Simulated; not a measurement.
Reactions of `[AlH2][N]=CS`.

Computed with an electronic-structure code on PBE0-D4/def2-TZVP structures; ΔE is electronic, products minus reactants. CCSD(T)/CBS adds triple-zeta CCSD(T) − MP2 to the extrapolated MP2 energy (def2 sets, frozen cores). This one scheme is used for every species, atoms too. Double bonds are as drawn, so ΔE can hold a change between cis and trans. DFT in def2-TZVPP. B3LYP here is the variant with VWN-RPA as its local correlation; programs differ in this. No spin–orbit coupling; open shells (•) take unrestricted orbitals. Spin–orbit coupling would lower the free atoms: a little for Al, C, S. For Se outer-core shells are correlated without core-valence functions, so the limit isn't a true one: a few kJ/mol of doubt a bond, and 10 to 20 or more in all where bonds break to atoms. Scalar relativity is left out up to krypton. Each species was taken in one conformer, which may not be the lowest.

```json
{"reaction": "`[AlH2]/[N]=C\\S` + `C=C(N)[SiH3]` → `C=C([SiH3])[NH][AlH2]` + `N=CS`", "B3LYP-D4 (eV)": "-0.03", "CCSD(T)/CBS(def2) (eV)": "-0.11"}
{"reaction": "`[AlH2]/[N]=C\\S` + `N=CO` → `N=C[O][AlH2]` + `N=CS`", "B3LYP-D4 (eV)": "-0.25", "CCSD(T)/CBS(def2) (eV)": "-0.31"}
{"reaction": "`[AlH2]/[N]=C\\S` + H₂Se → `[AlH2]/[N]=C\\[SeH]` + H₂S", "B3LYP-D4 (eV)": "-0.01", "CCSD(T)/CBS(def2) (eV)": "-0.01"}
{"reaction": "`[AlH2]/[N]=C\\S` + `C#N` → `N#[C][AlH2]` + `N=CS`", "B3LYP-D4 (eV)": "0.29", "CCSD(T)/CBS(def2) (eV)": "0.20"}
{"reaction": "`[AlH2]/[N]=C\\S` + `BCBN` → `B[CH]([AlH2])BN` + `N=CS`", "B3LYP-D4 (eV)": "0.51", "CCSD(T)/CBS(def2) (eV)": "0.36"}
{"reaction": "`[AlH2]/[N]=C\\S` + `[AlH2][SeH]` → `[AlH2][AlH][SeH]` + `N=CS`", "B3LYP-D4 (eV)": "0.99", "CCSD(T)/CBS(def2) (eV)": "0.88"}
{"reaction": "`[AlH2]/[N]=C\\S` → Al• + C• + 4 H• + N• + S•", "B3LYP-D4 (eV)": "27.35", "CCSD(T)/CBS(def2) (eV)": "27.16"}
{"reaction": "`[AlH2]/[N]=C\\S` + H₂ → `C=[N][AlH2]` + H₂S", "B3LYP-D4 (eV)": "-0.21", "CCSD(T)/CBS(def2) (eV)": "-0.28"}
{"reaction": "`[AlH2]/[N]=C\\S` + `OP[SiH3]` → `O[P]([AlH2])[SiH3]` + `N=CS`", "B3LYP-D4 (eV)": "0.57", "CCSD(T)/CBS(def2) (eV)": "0.49"}
```

Largest T1 diagnostic: 0.018, for Al•.

Wall-clock times of runs on species here (2 to 13 atoms): PBE0-D4/def2-TZVPP single point (19 runs), 0.05 to 6 s each on 2 to 4 threads; B3LYP-D4/def2-TZVPP single point (19 runs), 0.1 to 9.5 s each on 2 to 4 threads; PBE0-D4/def2-TZVP relaxation (19 runs), 0.15 s to 2 min each on 2 to 4 threads; CCSD(T)/def2-TZVPP single point (19 runs), 0.1 s to 9.9 min each on 2 to 4 threads; PBE0-D4/def2-TZVP vibrational analysis (16 runs), 0.15 s to 3.7 min each on 2 threads. They ran on various AMD EPYC, Arm Neoverse and Intel Xeon processors (where recorded). Some hosts were shared, so the times are rough. The program was a development build.
